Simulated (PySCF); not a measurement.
Unrelated species, one level of theory. Computed, not measured: TDDFT CAM-B3LYP/def2-SVPD, vertical, gas phase, core orbitals frozen in the response (PySCF). Geometries: PBE0-D3(BJ)/def2-SVP; one conformer of each isolated species. Triplets are in the Tamm–Dancoff approximation. Atoms past krypton carry core potentials; spin–orbit coupling is left out.

**Question.** Rank by computed lowest singlet excitation energy, highest first.
A. `C=C(C)C[O][GeH2][O]C` (C5H12GeO2)
B. `[O]=[Mo](=[O])([Br])[Br]` (Br2MoO2)
C. `CC#P` (C2H3P)
D. `[H]/N=C/CO` (C2H5NO)
E. `Fc1cccc2cc[nH]c12` (C8H6FN)
F. `C(=O)=[N][Sn]([CH3])([N]=C=O)[N]=C=O` (C4H3N3O3Sn)
G. `C/C=N/O` (C2H5NO)

**Answer.** A (6.78 eV), F (6.30 eV), G (6.11 eV), D (5.78 eV), E (5.05 eV), C (4.30 eV), B (4.04 eV).

```tsv
SMILES	S1 (eV)	LUMO (eV)	f (S1)	T1 (eV)	α (au)	gap (eV)	S1 mainly
C=C(C)C[O][GeH2][O]C	6.78	1.07	0.005	4.32	97.2	9.53	H→L (60%)
[CH3][Sn]([N]=C=O)([N]=C=O)[N]=C=O	6.30	-0.48	0.001	5.88	106.7	9.71	H→L (80%)
C/C=N/O	6.11	1.20	0.001	4.22	40.8	10.00	H-1→L (98%)
[H]/N=C/CO	5.78	0.61	0.001	4.98	38.5	9.97	H-1→L (99%)
Fc1cccc2cc[nH]c12	5.05	0.55	0.042	–	98.4	7.85	H→L (42%)
CC#P	4.30	0.26	0.000	–	48.8	8.94	H-1/H→L/L+1 (≥95%)
[O]=[Mo](=[O])([Br])[Br]	4.04	-3.06	0.000	3.70	87.5	7.46	H-1→L (99%)
```

H and L stand for HOMO and LUMO; a dash means that no computed state gives the value. A slash joins orbitals within 0.01 eV of each other, whose weights are summed (≥ marks a lower bound).

Timing: 7 timed runs behind this (TDDFT CAM-B3LYP/def2-SVPD; inputs of 5 to 20 atoms) took 2.8 s to 21 min of wall time each (median 74 s), on one thread of various AMD EPYC and Arm Neoverse processors (where recorded). Some hosts were shared with other jobs, which can slow a run.
